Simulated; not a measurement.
All-electron atom: Pa4+ in [Rn] 5f1 (the NIST ground configuration).

Method: Dirac Kohn-Sham, HCTH/407, spin-unpolarised, spherical densities, finite nucleus; open shells fill j = l - 1/2 first; Fermi nuclear charge, rms radius 5.6995 fm; computed with a radial shooting solver on a logarithmic mesh with Libxc functionals.

Energy parts (eV):
part                       energy
total                  -742818.99
kinetic                 903067.15
electron-nucleus      -1907484.02
Hartree                 274720.70
exchange-correlation    -13122.83

Orbitals (lengths in bohr, moments of r in powers of bohr; <r^-3> diverges for s and p1/2; r(90%) holds 90 % of the orbital's charge):
1s1/2: occ. 2; eigenvalue (eV) -112641.4; r(90%) 0.0257; <r^2> 0.0002705
2s1/2: occ. 2; eigenvalue (eV) -20997.92; r(90%) 0.0909; <r^2> 0.003989
2p1/2: occ. 2; eigenvalue (eV) -20267.00; r(90%) 0.0788; <r^2> 0.002751
2p3/2: occ. 4; eigenvalue (eV) -16642.87; <r^-3> 33960; r(90%) 0.0921; <r^2> 0.003916
3s1/2: occ. 2; eigenvalue (eV) -5312.669; r(90%) 0.221; <r^2> 0.02579
3p1/2: occ. 2; eigenvalue (eV) -4975.276; r(90%) 0.213; <r^2> 0.02316
3p3/2: occ. 4; eigenvalue (eV) -4142.291; <r^-3> 8386; r(90%) 0.238; <r^2> 0.02930
3d3/2: occ. 4; eigenvalue (eV) -3597.416; <r^-3> 1492; r(90%) 0.213; <r^2> 0.02200
3d5/2: occ. 6; eigenvalue (eV) -3427.076; <r^-3> 1156; r(90%) 0.220; <r^2> 0.02364
4s1/2: occ. 2; eigenvalue (eV) -1373.318; r(90%) 0.467; <r^2> 0.1199
4p1/2: occ. 2; eigenvalue (eV) -1220.813; r(90%) 0.470; <r^2> 0.1196
4p3/2: occ. 4; eigenvalue (eV) -1004.463; <r^-3> 2200; r(90%) 0.521; <r^2> 0.1474
4d3/2: occ. 4; eigenvalue (eV) -758.5336; <r^-3> 366.4; r(90%) 0.530; <r^2> 0.1472
4d5/2: occ. 6; eigenvalue (eV) -718.5242; <r^-3> 276.2; r(90%) 0.545; <r^2> 0.1561
4f5/2: occ. 6; eigenvalue (eV) -395.0721; <r^-3> 67.66; r(90%) 0.557; <r^2> 0.1510
4f7/2: occ. 8; eigenvalue (eV) -384.7302; <r^-3> 63.41; r(90%) 0.565; <r^2> 0.1555
5s1/2: occ. 2; eigenvalue (eV) -332.5723; r(90%) 0.962; <r^2> 0.5195
5p1/2: occ. 2; eigenvalue (eV) -273.6201; r(90%) 1.01; <r^2> 0.5655
5p3/2: occ. 4; eigenvalue (eV) -222.9505; <r^-3> 513.7; r(90%) 1.12; <r^2> 0.6970
5d3/2: occ. 4; eigenvalue (eV) -135.9984; <r^-3> 70.37; r(90%) 1.29; <r^2> 0.8886
5d5/2: occ. 6; eigenvalue (eV) -128.4446; <r^-3> 52.39; r(90%) 1.33; <r^2> 0.9450
5f5/2: occ. 1; eigenvalue (eV) -38.9427; <r^-3> 6.037; r(90%) 2.13; <r^2> 2.200
5f7/2: occ. 0; eigenvalue (eV) -38.0658; <r^-3> 5.568; r(90%) 2.17; <r^2> 2.284
6s1/2: occ. 2; eigenvalue (eV) -81.5185; r(90%) 2.08; <r^2> 2.426
6p1/2: occ. 2; eigenvalue (eV) -63.8645; r(90%) 2.31; <r^2> 2.949
6p3/2: occ. 4; eigenvalue (eV) -54.5906; <r^-3> 92.89; r(90%) 2.58; <r^2> 3.669
6d3/2: occ. 0; eigenvalue (eV) -32.8498; <r^-3> 9.304; r(90%) 3.40; <r^2> 6.179
6d5/2: occ. 0; eigenvalue (eV) -31.8534; <r^-3> 6.960; r(90%) 3.49; <r^2> 6.535
7s1/2: occ. 0; eigenvalue (eV) -29.9411; r(90%) 4.28; <r^2> 10.56
7p1/2: occ. 0; eigenvalue (eV) -24.7587; r(90%) 4.77; <r^2> 13.03
7p3/2: occ. 0; eigenvalue (eV) -22.4953; <r^-3> 24.02; r(90%) 5.15; <r^2> 15.19

The highest occupied level is 5f5/2 at -38.943 eV. The density falls to 0.001 e/bohr^3 at r = 3.47 bohr.

Timing: the calculation behind this took 0.24 s (wall time) on one thread (processor not recorded).
